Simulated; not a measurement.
A basis-limit estimate, worked out

The pair of C₂H₂ (SMILES C#C, atoms 1–4) and SiH₃F (SMILES [SiH3]F, atoms 5–9), both closed shells, in one local arrangement (a lower one may exist), relaxed at PBE0-D4/def2-TZVP:

C1  (0.199, -0.734, -1.790)
C2  (0.170, 0.319, -2.361)
H3  (0.223, -1.659, -1.261)
H4  (0.145, 1.250, -2.876)
Si5  (-0.151, 0.209, 1.661)
F6  (-0.008, -1.347, 1.294)
H7  (1.065, 0.916, 1.198)
H8  (-0.278, 0.306, 3.135)
H9  (-1.364, 0.740, 1.000)
(Å)

Both fragments are computed in the basis of the whole pair.

Basis: def2-TZVPPD and def2-QZVPPD; cores frozen in the correlated methods.

Energies in eV:

| quantity | pair | first fragment | second fragment |
| --- | --- | --- | --- |
| Hartree–Fock, triple zeta (X = 3) | -12710.04153 | -2091.26036 | -10618.76934 |
| Hartree–Fock, quadruple zeta (X = 4) | -12710.51015 | -2091.34873 | -10619.14950 |
| MP2 correlation, X = 3 | -18.96086 | -8.41314 | -10.48799 |
| MP2 correlation, X = 4 | -20.35871 | -8.92659 | -11.36608 |
| CCSD(T) correlation, X = 3 | -20.62317 | -9.19102 | -11.37353 |

Task: Work out the interaction energy at the basis limit: extrapolate Hartree–Fock as E(X) = E∞ + A exp(−7.88 √X) and the MP2 correlation as E(X) = E∞ + B X^−2.97 (the exponents that Neese and Valeev fitted for def2-TZVPP and QZVPP, reused here for the diffuse sets), then add CCSD(T) − MP2 in triple zeta.

Result: Each step is linear, so take the differences first (pair − first fragment − second fragment): Hartree–Fock -0.01183 (X = 3) and -0.01192 (X = 4); MP2 correlation -0.05973 and -0.06604; CCSD(T) correlation -0.05862.
Two points give E∞ = E(4) + w [E(4) − E(3)], with w = 1/(exp(7.88 (2 − √3)) − 1) = 0.1377 for Hartree–Fock and w = 1/((4/3)^2.97 − 1) = 0.7407 for the correlation.
Hartree–Fock: -0.01192 + 0.1377 × (-0.00009) = -0.0119 eV.
MP2 correlation: -0.06604 + 0.7407 × (-0.00631) = -0.0707 eV.
CCSD(T) − MP2: -0.05862 − (-0.05973) = 0.0011 eV.
Sum: -0.0119 + (-0.0707) + 0.0011 = -0.0815 eV, or -1.88 kcal/mol. Plain CCSD(T) in triple zeta gives -0.0704 eV, so the larger basis shifts the result by -0.0111 eV.

No T1 diagnostic of these runs exceeds 0.014.

For scale, one of the runs: CCSD(T)/def2-TZVPPD, 247 basis functions, launched by `dft run in.yaml --threads 4 --pin off --events-out ev --progress --plain --max-ram 9574MiB`. Hardware: 4 CPU threads of an Arm Neoverse V1, shared host. Wall time 93 s; peak host memory 5 GiB.
